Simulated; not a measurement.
**Nudged elastic band run: BF$_{3}$H$_{4}$OSi**

input.yaml

```yaml
crystal:
  periodic: [false, false, false]
  atoms:
    - { symbol: B, position_ang: [-0.102606, -0.0557, 0.168691] }
    - { symbol: F, position_ang: [-0.201247, 0.413954, 1.434923] }
    - { symbol: F, position_ang: [0.907481, 0.442865, -0.564924] }
    - { symbol: F, position_ang: [-1.285307, -0.213771, -0.497723] }
    - { symbol: O, position_ang: [0.301286, -1.671357, 0.424114] }
    - { symbol: Si, position_ang: [-0.747067, -2.894974, -0.218969] }
    - { symbol: H, position_ang: [-0.091747, -4.165113, 0.198191] }
    - { symbol: H, position_ang: [-2.095387, -2.785422, 0.387454] }
    - { symbol: H, position_ang: [-0.729297, -2.725261, -1.686914] }
    - { symbol: H, position_ang: [0.696589, -1.792723, 1.297456] }
basis:
  gaussian: { orbitals: def2-SVP }
hamiltonian:
  xc: pbe0
  dispersion: d4
neb:
  order_check: false
  images: 5
  f_tol: 0.05
  max_iterations: 60
  final_atoms:
    - { symbol: B, position_ang: [-0.08376477, -0.09999713, -0.72493688] }
    - { symbol: F, position_ang: [0.30134503, -1.67613442, 2.55517748] }
    - { symbol: F, position_ang: [0.6366461, 0.95241255, -0.39616179] }
    - { symbol: F, position_ang: [-0.88746677, -0.01142331, -1.76968083] }
    - { symbol: O, position_ang: [0.0080263, -1.22810085, 0.00642027] }
    - { symbol: Si, position_ang: [-0.79251111, -2.73556942, -0.09089915] }
    - { symbol: H, position_ang: [0.15014076, -3.74464707, 0.44671156] }
    - { symbol: H, position_ang: [-2.04351288, -2.65176309, 0.70367715] }
    - { symbol: H, position_ang: [-1.0930502, -2.99488087, -1.52508163] }
    - { symbol: H, position_ang: [0.45684554, -1.2573984, 1.73707282] }
  initial_path:
    images:
      - { positions_ang: [[-0.102606, -0.0557, 0.168691], [-0.201247, 0.413954, 1.434923], [0.907481, 0.442865, -0.564924], [-1.285307, -0.213771, -0.497723], [0.301286, -1.671357, 0.424114], [-0.747067, -2.894974, -0.218969], [-0.091747, -4.165113, 0.198191], [-2.095387, -2.785422, 0.387454], [-0.729297, -2.725261, -1.686914], [0.696589, -1.792723, 1.297456]] }
      - { positions_ang: [[-0.06498573, -0.0383453, 0.10567807], [-0.13475859, 0.2829997, 1.50642392], [0.99100735, 0.28844904, -0.60058778], [-1.2328835, -0.14465853, -0.56134908], [0.22345721, -1.65326484, 0.46382033], [-0.73300445, -2.90324229, -0.20716138], [0.00319172, -4.13369772, 0.0649497], [-2.03335196, -2.9418516, 0.44851419], [-0.84315013, -2.67269672, -1.64207086], [0.47717609, -1.53119374, 1.3640819]] }
      - { positions_ang: [[-0.02736546, -0.02099059, 0.04266514], [-0.06827017, 0.15204541, 1.57792484], [1.0745337, 0.13403308, -0.63625156], [-1.18046, -0.07554605, -0.62497516], [0.14562842, -1.63517269, 0.50352666], [-0.71894191, -2.91151059, -0.19535376], [0.09813043, -4.10228244, -0.06829161], [-1.97131691, -3.09828121, 0.50957437], [-0.95700326, -2.62013244, -1.59722773], [0.25776317, -1.26966448, 1.43070781]] }
      - { positions_ang: [[0.01025481, -0.00363589, -0.02034779], [-0.00178176, 0.02109111, 1.64942576], [1.15806005, -0.02038289, -0.67191534], [-1.1280365, -0.00643358, -0.68860124], [0.06779963, -1.61708053, 0.54323299], [-0.70487936, -2.91977888, -0.18354615], [0.19306915, -4.07086716, -0.20153291], [-1.90928187, -3.25471081, 0.57063456], [-1.07085639, -2.56756815, -1.55238459], [0.03835026, -1.00813522, 1.49733371]] }
      - { positions_ang: [[-0.02108505, -0.0357563, -0.25521082], [0.0992605, -0.54465073, 1.951343], [0.9842554, 0.30388226, -0.57999749], [-1.04784659, -0.00809682, -1.04896111], [0.04787518, -1.48742064, 0.36429542], [-0.73408995, -2.85837573, -0.15266381], [0.17875969, -3.96212713, 0.01454858], [-1.95402554, -3.05372824, 0.61498209], [-1.07825433, -2.71000573, -1.5432836], [0.17784868, -1.09122295, 1.57724675]] }
      - { positions_ang: [[-0.05242491, -0.06787671, -0.49007385], [0.20030276, -1.11039258, 2.25326024], [0.81045075, 0.62814741, -0.48807964], [-0.96765668, -0.00976007, -1.40932097], [0.02795074, -1.35776074, 0.18535785], [-0.76330053, -2.79697257, -0.12178148], [0.16445023, -3.8533871, 0.23063007], [-1.99876921, -2.85274566, 0.65932962], [-1.08565226, -2.8524433, -1.53418262], [0.31734711, -1.17431067, 1.65715978]] }
      - { positions_ang: [[-0.08376477, -0.09999713, -0.72493688], [0.30134503, -1.67613442, 2.55517748], [0.6366461, 0.95241255, -0.39616179], [-0.88746677, -0.01142331, -1.76968083], [0.0080263, -1.22810085, 0.00642027], [-0.79251111, -2.73556942, -0.09089915], [0.15014076, -3.74464707, 0.44671156], [-2.04351288, -2.65176309, 0.70367715], [-1.0930502, -2.99488087, -1.52508163], [0.45684554, -1.2573984, 1.73707282]] }
```

Launched with:

```bash
$ dft run input.yaml --threads 4 --pin off --max-ram 5120MiB --backend cpu --events-out ev --progress --plain --runs-dir out
```

Output, in part (warnings, iteration lines, the closing report on the highest movable image, with atoms numbered from 0):

```
NEB end point (image 0): max|allowed force component| = 1.176e-2 eV/Å (the criterion of neb.relax_end_points is 1.000e-2)
NEB end point (image 6): max|allowed force component| = 2.842e-2 eV/Å (the criterion of neb.relax_end_points is 1.000e-2)
NEB iter   1: max|band force component| = 6.863e1 eV/Å  barrier→ = 10.1618 eV  barrier← = 9.6901 eV  Δτ_max = 0.2000 Å  (184 SCF iters)
NEB iter   2: max|band force component| = 1.012e1 eV/Å  barrier→ = 1.9363 eV  barrier← = 1.4646 eV  Δτ_max = 0.1971 Å  (164 SCF iters)
NEB iter   3: max|band force component| = 5.536e0 eV/Å  barrier→ = 1.7617 eV  barrier← = 1.2900 eV  Δτ_max = 0.1963 Å  (159 SCF iters)
NEB iter   4: max|band force component| = 5.670e0 eV/Å  barrier→ = 1.3878 eV  barrier← = 0.9162 eV  Δτ_max = 0.1019 Å  (160 SCF iters)
NEB iter   5: max|band force component| = 1.821e0 eV/Å  barrier→ = 1.1114 eV  barrier← = 0.6397 eV  Δτ_max = 0.1942 Å  (141 SCF iters)
NEB iter   6: max|band force component| = 1.022e0 eV/Å  barrier→ = 1.2369 eV  barrier← = 0.7652 eV  Δτ_max = 0.1927 Å  (147 SCF iters)
NEB iter   7: max|band force component| = 1.521e0 eV/Å  barrier→ = 1.1746 eV  barrier← = 0.7029 eV  Δτ_max = 0.1004 Å  (141 SCF iters)
NEB iter   8: max|band force component| = 1.085e0 eV/Å  barrier→ = 1.0472 eV  barrier← = 0.5756 eV  Δτ_max = 0.1002 Å  (145 SCF iters)
NEB iter   9: max|band force component| = 7.525e-1 eV/Å  barrier→ = 0.9299 eV  barrier← = 0.4583 eV  Δτ_max = 0.1011 Å  (144 SCF iters)
NEB iter  10: max|band force component| = 1.223e0 eV/Å  barrier→ = 0.8311 eV  barrier← = 0.3595 eV  Δτ_max = 0.0508 Å  (142 SCF iters)
NEB iter  11: max|band force component| = 6.517e-1 eV/Å  barrier→ = 0.7826 eV  barrier← = 0.3109 eV  CI = image 2  Δτ_max = 0.1003 Å  (146 SCF iters)
NEB iter  12: max|band force component| = 1.099e0 eV/Å  barrier→ = 0.8616 eV  barrier← = 0.3899 eV  CI = image 2  Δτ_max = 0.0926 Å  (141 SCF iters)
NEB iter  13: max|band force component| = 4.677e-1 eV/Å  barrier→ = 0.9466 eV  barrier← = 0.4749 eV  CI = image 2  Δτ_max = 0.1008 Å  (145 SCF iters)
NEB iter  14: max|band force component| = 6.989e-1 eV/Å  barrier→ = 1.0015 eV  barrier← = 0.5298 eV  CI = image 2  Δτ_max = 0.0395 Å  (143 SCF iters)
NEB iter  15: max|band force component| = 4.676e-1 eV/Å  barrier→ = 0.9636 eV  barrier← = 0.4920 eV  CI = image 2  Δτ_max = 0.0498 Å  (149 SCF iters)
NEB iter  16: max|band force component| = 2.008e-1 eV/Å  barrier→ = 0.9606 eV  barrier← = 0.4889 eV  CI = image 2  Δτ_max = 0.0346 Å  (141 SCF iters)
NEB iter  17: max|band force component| = 1.193e-1 eV/Å  barrier→ = 0.9575 eV  barrier← = 0.4858 eV  CI = image 2  Δτ_max = 0.0325 Å  (142 SCF iters)
NEB iter  18: max|band force component| = 1.481e-1 eV/Å  barrier→ = 0.9555 eV  barrier← = 0.4838 eV  CI = image 2  Δτ_max = 0.0163 Å  (150 SCF iters)
NEB iter  19: max|band force component| = 6.425e-2 eV/Å  barrier→ = 0.9542 eV  barrier← = 0.4825 eV  CI = image 2  Δτ_max = 0.0326 Å  (134 SCF iters)
NEB iter  20: max|band force component| = 3.287e-2 eV/Å  barrier→ = 0.9523 eV  barrier← = 0.4806 eV  CI = image 2  Δτ_max = 0.0234 Å  (148 SCF iters)
NEB iter  21: max|band force component| = 4.716e-2 eV/Å  barrier→ = 0.9515 eV  barrier← = 0.4798 eV  CI = image 2  Δτ_max = 0.0325 Å  (137 SCF iters)
NEB iter  22: max|band force component| = 1.030e-1 eV/Å  barrier→ = 0.9517 eV  barrier← = 0.4801 eV  CI = image 2  Δτ_max = 0.0163 Å  (30 SCF iters)
NEB iter  23: max|band force component| = 1.240e-1 eV/Å  barrier→ = 0.9511 eV  barrier← = 0.4795 eV  CI = image 2  Δτ_max = 0.0082 Å  (150 SCF iters)
NEB iter  24: max|band force component| = 3.547e-2 eV/Å  barrier→ = 0.9511 eV  barrier← = 0.4794 eV  CI = image 2  Δτ_max = 0.0000 Å  (262 SCF iters)
Total energy: -18796.84350542 eV, -690.7712578660 hartree
Atom 0 at    -0.023709    -0.223222     0.006089 Å, force     0.000751     0.002849     0.002099 eV/Å
Atom 1 at     0.213465     0.043533     1.589085 Å, force     0.000741    -0.003232     0.002662 eV/Å
Atom 2 at     0.960907     0.360762    -0.670716 Å, force     0.002422    -0.000600     0.000206 eV/Å
Atom 3 at    -1.282873     0.104689    -0.306369 Å, force    -0.001259     0.000532    -0.000816 eV/Å
Atom 4 at     0.174199    -1.663916     0.319300 Å, force    -0.008350    -0.001461    -0.007227 eV/Å
Atom 5 at    -0.744350    -2.982265    -0.243753 Å, force     0.004633     0.001028     0.006072 eV/Å
Atom 6 at    -0.007443    -4.203305     0.172443 Å, force     0.000503     0.000346    -0.000301 eV/Å
Atom 7 at    -2.098160    -2.953514     0.373262 Å, force    -0.000427     0.000316     0.000199 eV/Å
Atom 8 at    -0.824608    -2.867613    -1.722865 Å, force     0.000895    -0.000724     0.000071 eV/Å
Atom 9 at     0.285269    -1.062650     1.425823 Å, force     0.000091     0.000947    -0.002965 eV/Å
Dipole moment:    -0.110912    -0.682237     0.148519 e Å
```

It converged. The band force fell under the threshold earlier too, but the program's further tests of the path sent the band on. A vibrational analysis at the climbing image gives one clearly imaginary mode, 970i cm⁻¹: a first-order saddle point. The orbitals stay closed-shell, which can raise the energy where a bond breaks towards radicals; this wasn't checked here.

Final band (atoms are numbered from 1 in the order of the input):

```csv
image,path coordinate (Å),energy (kcal/mol),B1–F2 (Å),O5–H10 (Å),F2–H10 (Å)
0,0.00,0.0,1.35,0.97,2.39
1,0.66,2.4,1.38,0.97,1.90
2,1.32,21.9,1.62,1.26,1.12
3,2.23,12.4,2.37,1.92,0.93
4,3.13,11.6,2.81,1.90,0.93
5,4.02,11.1,3.30,1.81,0.93
6,4.92,10.9,3.66,1.79,0.93
```

The run took 3.4 min on 4 threads of Arm Neoverse V1, with other jobs on the host, peak memory 0.27 GiB.
